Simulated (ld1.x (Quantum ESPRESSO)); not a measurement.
**Scattering properties, TM potential for Th**

thorium, norm-conserving Troullier–Martins (Kleinman–Bylander form), made with ld1.x (Quantum ESPRESSO) 7.5 (PBEsol, scalar-relativistic). Core [Xe] 4f14 5d10 6s2, reference 5f0 6p6 6d2 7s2 7p0. Waves: 7s (bound): rc 3.45 bohr; 6d (bound): rc 4.20 bohr; 5f (bound, empty): rc 1.65 bohr; 6p (bound): rc 2.60 bohr. Local part: the p channel. Core correction: Bessel-smoothed model core inside 1.20 bohr.

The phase is arctan(r·u′/u) with u = r·R(r), unwrapped; energies in Ry, scanned from -4 to 5 Ry. A pole is an energy at which the radial function vanishes at the test radius. The pseudo phase is shifted by a multiple of π to meet the all-electron one at the reference energy, and phase errors are pseudo minus all-electron; the curves can meet again beyond the range given. Levels narrower than the energy grid can be missing from the lists of poles. Where the grid stepped over a known ghost or core level, its pole and its step of π were put in at the level’s energy.

```tsv
channel	radius (bohr)	reference energy (Ry)	poles, all-electron	poles, pseudo	unbroken range about the reference energy with phases within 0.05 rad	phase error 1 Ry above the reference energy (rad)
s	4.57	-0.33	-3.38, 0.14, 3.09	-0.73, 0.15, 2.65	-0.7 to 1.2	+0.003
p	4.57	-1.72	-1.70, 0.88, 4.12	-1.70, 0.78, 3.54	below -0.2	-0.002
d	4.57	-0.23	-0.06, 2.14	-0.06, 2.07	below 0.8	-0.041
f	4.57	-0.28	-0.26, 1.51, 4.17	-0.26, 1.50, 4.32	below 2.5	-0.013
```

Note: ghost state, extra bound levels that the all-electron valence spectrum of the same l lacks: s at -10.0 eV. A true bound ghost makes a file unfit for plane-wave use.

Phases in the f channel:

| E (Ry) | all-electron | pseudo |
| --- | --- | --- |
| -4.00 | 1.464 | 1.464 |
| -3.76 | 1.461 | 1.461 |
| -3.52 | 1.457 | 1.457 |
| -3.28 | 1.454 | 1.454 |
| -3.04 | 1.449 | 1.449 |
| -2.80 | 1.444 | 1.444 |
| -2.56 | 1.439 | 1.439 |
| -2.32 | 1.433 | 1.433 |
| -2.08 | 1.426 | 1.426 |
| -1.84 | 1.418 | 1.418 |
| -1.60 | 1.408 | 1.408 |
| -1.36 | 1.396 | 1.396 |
| -1.12 | 1.381 | 1.381 |
| -0.88 | 1.361 | 1.361 |
| -0.64 | 1.330 | 1.330 |
| -0.40 | 1.254 | 1.254 |
| -0.16 | -1.820 | -1.820 |
| 0.08 | -1.940 | -1.940 |
| 0.32 | -2.143 | -2.145 |
| 0.56 | -2.849 | -2.861 |
| 0.80 | -4.114 | -4.123 |
| 1.04 | -4.496 | -4.499 |
| 1.28 | -4.636 | -4.637 |
| 1.52 | -4.716 | -4.717 |
| 1.76 | -4.780 | -4.780 |
| 2.00 | -4.850 | -4.848 |
| 2.24 | -4.958 | -4.949 |
| 2.48 | -5.236 | -5.189 |
| 2.72 | -6.591 | -6.316 |
| 2.96 | -7.477 | -7.408 |
| 3.20 | -7.666 | -7.637 |
| 3.44 | -7.746 | -7.727 |
| 3.68 | -7.793 | -7.778 |
| 3.92 | -7.826 | -7.812 |
| 4.16 | -7.853 | -7.838 |
| 4.40 | -7.878 | -7.861 |
| 4.64 | -7.903 | -7.883 |
| 4.88 | -7.932 | -7.905 |

The run behind this took 3.4 s of wall time on one thread (processor not recorded).
